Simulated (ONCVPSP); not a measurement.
Debugging a pseudopotential input (Mo (Z = 42), ONCVPSP 4.0.1)

Command:

```bash
oncvpsp.x < Mo.dat > Mo.out
```

Input:

```
# ATOM AND REFERENCE CONFIGURATION
# atsym  z   nc   nv     iexc    psfile
  Mo 42.00    6    4        4      upf
#
#   n    l    f
    1    0    2.00
    2    0    2.00
    2    1    6.00
    3    0    2.00
    3    1    6.00
    3    2   10.00
    4    0    2.00
    4    1    6.00
    4    2    5.00
    5    0    1.00
#
# PSEUDOPOTENTIAL AND OPTIMIZATION
# lmax
    3
#
#   l,   rc,      ep,       ncon, nbas, qcut
    0    2.10    0.00    7    7    5.40
    1    1.15    0.00    3    7    5.90
    2    1.75    0.00    3    8    4.80
    3    1.95    0.28    3    7    5.50
#
# LOCAL POTENTIAL
# lloc, lpopt,  rc(5),   dvloc0
    4    5    0.75    1.00
#
# VANDERBILT-KLEINMAN-BYLANDER PROJECTORs
# l, nproj, debl
    0    2    2.60
    1    2    1.30
    2    2    3.30
    3    2    1.20
#
# MODEL CORE CHARGE
# icmod, fcfact, rcfact
    0    0.00    0.00
#
# LOG DERIVATIVE ANALYSIS
# epsh1, epsh2, depsh
   -4.00    5.00    0.02
#
# OUTPUT GRID
# rlmax, drl
    6.00    0.01
#
# TEST CONFIGURATIONS
# ncnf
    4
# nvcnf
#   n    l    f
    4
    4    0    2.00
    4    1    6.00
    4    2    5.00
    5    0    0.00
#
    4
    4    0    2.00
    4    1    6.00
    4    2    4.00
    5    0    0.00
#
    4
    4    0    2.00
    4    1    6.00
    4    2    3.00
    5    0    0.00
#
    4
    4    0    2.00
    4    1    6.00
    4    2    6.00
    5    0    0.00
#
```

This is an input that runs to its end, with one change: ncon of l = 0 set to 7. The unchanged file is no sound one. Note: ghosts flagged at negative energy: s at -116.5 eV; GHOST(+) flagged for f at 56.9 eV, p at 243.1 eV, d at 331.4 eV. A true bound ghost makes a file unfit for plane-wave use.

Question: How does the run end?

Answer: The program refuses the input: "test_data: must have 3 <= ncon <= 5, l= 0".

```
ONCVPSP  (Optimized Norm-Conservinng Vanderbilt PSeudopotential)
scalar-relativistic version 4.0.1

test_data: must have 3 <= ncon <= 5, l=   0
test_data: must have ncon+3 <= nbas <= ncon+5, l=   0
 for nproj=2
ERROR: test_data found   2 ERROR; stopping
```
